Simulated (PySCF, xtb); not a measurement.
C5H6O, SMILES C#CCC(C)=O. One conformer was computed; it need not be the lowest.

Harmonic wavenumbers (cm⁻¹) from GFN2-xTB run with xtb at its own minimum, in rising order: 39, 120, 149, 291, 324, 429, 492, 529, 643, 661, 811, 852, 989, 1016, 1023, 1119, 1183, 1266, 1369, 1408, 1446, 1451, 1779, 2295, 2928, 2973, 3021, 3038, 3056, 3400.

**Question.** What does PBE-D3(BJ)/def2-SVP (PySCF) give at its own minimum? (The exact figures need the calculation; the answer reports its results.)

**Answer.** 36, 144, 156, 317, 341, 447, 480, 535, 640, 652, 748, 789, 947, 987, 993, 1147, 1179, 1227, 1312, 1347, 1373, 1388, 1785, 2165, 2957, 2978, 3026, 3057, 3115, 3407. Paired by order, the mean absolute difference is 31 cm⁻¹ and the zero-point energies are 57.3 and 56.7 kcal/mol.
